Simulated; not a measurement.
Reaction (formal exchange of groups at a C–F bond): `C[SiH2]NCF` + BH₃ → `BCN[SiH2]C` + H–F

Calculated with an electronic-structure code (gas phase, PBE0-D4/def2-TZVP geometries, no zero-point term in ΔE). CCSD(T)/CBS is the MP2 limit (def2-TZVPP, def2-QZVPP) plus CCSD(T) − MP2 in def2-TZVPP, frozen cores. This one scheme is used for every species. Each species was taken in one conformer, which may not be the lowest.

`C[SiH2]NCF`:

Z-matrix (Å, degrees):
```
C
Si 1 1.863
H 1 1.093 2 109.5
H 1 1.092 2 111.5 3 118.7
H 1 1.092 2 111.5 3 -119.7
N 2 1.740 1 109.3 3 174.8
H 2 1.491 1 109.0 3 -60.6
H 2 1.488 1 111.9 3 58.1
C 6 1.402 2 124.1 1 43.8
H 6 1.009 2 117.1 1 -164.1
F 9 1.404 6 113.0 2 74.2
H 9 1.093 6 111.3 2 -166.9
H 9 1.093 6 110.6 2 -44.3
```

BH₃:

```xyz
4

B     0.000    0.000    0.000
H     1.184   -0.146    0.026
H    -0.600    0.193    1.013
H    -0.584   -0.047   -1.040
```

`BCN[SiH2]C`:

```xyz
15

B    -1.004   -0.464   -2.551
C    -0.802   -0.245   -1.035
N     0.399    0.422   -0.594
Si    0.693    0.925    1.023
C     0.753   -0.524    2.198
H    -0.251   -0.005   -3.363
H    -1.962   -1.080   -2.920
H    -1.728    0.300   -0.744
H    -0.932   -1.219   -0.535
H     0.924    0.850   -1.338
H     1.991    1.653    0.995
H    -0.365    1.859    1.523
H     1.549   -1.220    1.924
H     0.930   -0.179    3.220
H    -0.194   -1.071    2.196
```

H–F:

```xyz
2

F     0.268    0.329   -0.177
H    -0.268   -0.329    0.177
```

```
     species  HF/def2-TZVPP energy (Eh)
`C[SiH2]NCF`                 -523.35700
         BH₃                  -26.40065
`BCN[SiH2]C`                 -449.70240
         H–F                 -100.06520
```

Work out ΔE.

ΔE = (-449.70240) + (-100.06520) − (-523.35700) − (-26.40065) = -0.00995 Eh = -26.1 kJ/mol. CCSD(T)/CBS gives -56.4 kJ/mol.

Largest T1 diagnostic among the species: 0.011.

In def2-TZVPP, CCSD(T) changes the Hartree–Fock value by −23.3 kJ/mol (the triples alone add −1.4 kJ/mol) and MP2 changes it by −31.0 kJ/mol. The D4 term adds −4.5 kJ/mol with B3LYP and −2.6 kJ/mol with PBE0; it sums over pairs of atoms, weighted by their polarisabilities, and B3LYP, whose exchange is more repulsive, gets the larger term.

B3LYP here is the variant with VWN-RPA as its local correlation; programs differ in this.

Wall-clock times of runs on species here (2 to 15 atoms): PBE0-D4/def2-TZVPP single point (4 runs), 0.15 to 3.9 s each on 2 to 4 threads; PBE0-D4/def2-TZVP vibrational analysis (2 runs), 1.2 to 3.5 s each on 2 threads; CCSD(T)/def2-QZVPP single point (2 runs), 0.75 to 4.6 s each on 2 threads; PBE0-D4/def2-TZVP relaxation (4 runs), 0.76 s to 2.6 min each on 2 to 4 threads; MP2/def2-QZVPP single point (2 runs), 36 to 41 s each on 4 threads; CCSD(T)/def2-TZVPP single point (4 runs), 0.25 s to 18 min each on 2 to 4 threads. The processor was Arm Neoverse V1 (where recorded). Some hosts were shared with other jobs. The program was a development build.
